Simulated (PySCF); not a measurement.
## Predicted spectroscopic data

Isolated molecule, non-relativistic Hamiltonian, one averaged value for each set of equivalent atoms, one conformer. PBE0/pcSseg-1 with gauge-including orbitals; B3LYP/pcJ-1 coupling constants (spin–dipole term left out of most H,H and C,H couplings); GFN2-xTB geometry; PySCF.

Shifts are taken against calculated references (same method and geometry level): $^{1}$H (σref 31.72), $^{13}$C (σref 186.93) vs TMS. Multiplet labels drop J under 1 Hz and among equivalent protons, and merge close values. Unscaled 3J(H,H) run several per cent high. Where no couplings were computed, multiplicities follow the n + 1 count of equivalent neighbours, and m marks all less simple cases (inequivalent or close neighbours, rings, F or P nearby). Shifts are as computed. Against solution values, carbons near 30 ppm lie about +3 ppm off and those near 130 ppm about +5 ppm; carbons on Cl a further +6 ppm. Of 1211 compounds with measured shifts, 218 miss one by over three times the rms of a fit or turn the order of signals round; such compounds aren't used in these exercises. Carbons bonded to Cl come out too deshielded.

**1.** SMILES C=Cc1ccccn1, C7H7N. $^{1}$H NMR (500 MHz, computed): δ 8.92 (dd, J = 5.4, 1.6 Hz, 1H), 7.90 (td, J = 8.5, 1.6 Hz, 1H), 7.49 (d, J = 17.8 Hz, 1H), 7.22 (dd, J = 8.4, 5.4 Hz, 1H), 7.19 (d, J = 8.7 Hz, 1H), 6.88 (dd, J = 17.8, 11.5 Hz, 1H), 5.89 (d, J = 11.5 Hz, 1H). $^{13}$C{$^{1}$H} NMR (computed): δ 160.4, 155.4, 142.7, 142.7, 128.8, 128.3, 126.8.

**2.** SMILES C(#C[SiH3])[SiH2]C(Cl)Cl, C3H6Cl2Si2. $^{1}$H NMR (500 MHz, computed): δ 5.67 (t, 1H), 4.48 (d, 2H), 4.25 (s, 3H). $^{13}$C{$^{1}$H} NMR (computed): δ 117.0 (C), 113.8 (C), 72.3 (CH).

**3.** `N#C[C@]12C[C@@H]3[C@H](C1)[C@@H]32`, C7H7N. $^{1}$H NMR (500 MHz, computed): δ 3.35 (tt, J = 4.1, 2.6 Hz, 1H), 2.89 (m, 2H), 2.03 (dd, J = 8.7, 2.6 Hz, 2H), 1.74 (m, 2H). $^{13}$C{$^{1}$H} NMR (computed): δ 124.4 (C), 43.1 (CH2), 40.5 (CH), 31.6 (C), 18.1 (CH).

Wall time of the runs: PBE0/pcSseg-1 NMR shielding (3 runs, 13 to 15 atoms), 23 to 26 s each; B3LYP/pcJ-1 indirect spin-spin coupling (2 runs, 15 atoms), 74 s to 1.8 min each. They ran on one thread (processor not recorded). This isn't a like-for-like benchmark.
